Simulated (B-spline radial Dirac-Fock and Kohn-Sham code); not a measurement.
## How the binding energies of Pu¹⁵⁺ add up

System: the Pu¹⁵⁺ ion in the configuration 1s2 2s2 2p6 3s2 3p6 3d10 4s2 4p6 4d10 4f14 5s2 5p6 5d10 6s1; nuclear rms radius 5.8948 fm (A = 244).

Input file task.json (cfg lists n, l and occupation; rrms is the nuclear radius in fm):

```json
{"items": [{
  "Z": 94,
  "q": 15,
  "cfg": [[1, 0, 2], [2, 0, 2], [2, 1, 6], [3, 0, 2], [3, 1, 6], [3, 2, 10], [4, 0, 2], [4, 1, 6], [4, 2, 10], [4, 3, 14], [5, 0, 2], [5, 1, 6], [5, 2, 10], [6, 0, 1]],
  "A": 244,
  "rrms": 5.8948,
  "do": ["binding"]
}]}
```

Command: `python xray_run.py task.json out`

Method: Dirac-Fock (average of configuration) total-energy differences with a finite nucleus, the Breit interaction including its frequency dependence, and self-energy and vacuum-polarisation corrections. Computed with a radial atomic solver. No correlation. Energies are counted from the vacuum level. Not every subshell is listed.

All terms are in eV, carry their sign (relaxation lowers the binding energy) and add up to the binding energy; ⟨r⟩ is the mean radius of the orbital in the initial state.

```tsv
subshell	−ε (Koopmans)	relaxation	Gaunt	retardation	QED	binding energy	⟨r⟩ (bohr)
K (1s)	122959.2	-99.31	-572.87	55.54	-276.71	122065.9	0.013
L1 (2s)	23565.3	-56.58	-70.46	5.52	-46.41	23397.4	0.055
L2 (2p1/2)	22724.7	-62.50	-118.69	11.17	-4.10	22550.5	0.044
L3 (2p3/2)	18458.9	-55.99	-74.42	17.94	-6.16	18340.3	0.055
M1 (3s)	6278.1	-29.17	-14.10	1.11	-10.91	6225.0	0.142
M2 (3p1/2)	5895.8	-30.74	-23.69	1.81	-1.29	5841.8	0.134
M3 (3p3/2)	4897.3	-27.21	-14.38	3.66	-1.66	4857.7	0.152
M4 (3d3/2)	4297.9	-30.96	-10.59	1.04	0.75	4258.2	0.131
M5 (3d5/2)	4099.3	-29.80	-7.45	1.14	0.26	4063.5	0.137
N1 (4s)	1863.5	-10.67	-3.32	0.27	-2.92	1846.9	0.309
N2 (4p1/2)	1688.8	-10.69	-5.65	0.42	-0.28	1672.6	0.307
N3 (4p3/2)	1421.8	-8.96	-3.10	0.89	-0.39	1410.2	0.342
N4 (4d3/2)	1143.7	-9.27	-1.82	0.15	0.23	1133.0	0.338
N5 (4d5/2)	1094.5	-8.76	-1.06	0.19	0.11	1085.0	0.349
N6 (4f5/2)	727.5	-9.65	0.00	-0.09	0.21	717.9	0.336
N7 (4f7/2)	714.6	-9.38	0.34	-0.08	0.16	705.6	0.341
O2 (5p1/2)	558.6	-1.99	-1.32	0.09	-0.05	555.4	0.659
O3 (5p3/2)	491.7	-1.52	-0.69	0.22	-0.08	489.6	0.727
O4 (5d3/2)	379.6	-1.31	-0.30	0.03	0.06	378.1	0.787
O5 (5d5/2)	368.9	-1.18	-0.14	0.03	0.04	367.6	0.809
P1 (6s)	278.3	-0.27	-0.25	0.02	-0.24	277.6	1.214
```

For the deepest level, K (1s), the Breit terms make up -0.424 % of the binding energy, QED -0.227 % and orbital relaxation -0.081 %.

Spin-orbit splittings: 2p 4210.3 eV, 3p 984.1 eV, 3d 194.7 eV, 4p 262.4 eV, 4d 47.97 eV, 4f 12.32 eV, 5p 65.77 eV, 5d 10.44 eV.

Going to the tabulated ground configuration of the next ion removes an electron from P1 (6s), computed at 277.6 eV. NIST lists 278 ± 3 eV as the ionisation energy of this species (theoretical), +0.41 eV from the computed value, within the stated uncertainty.
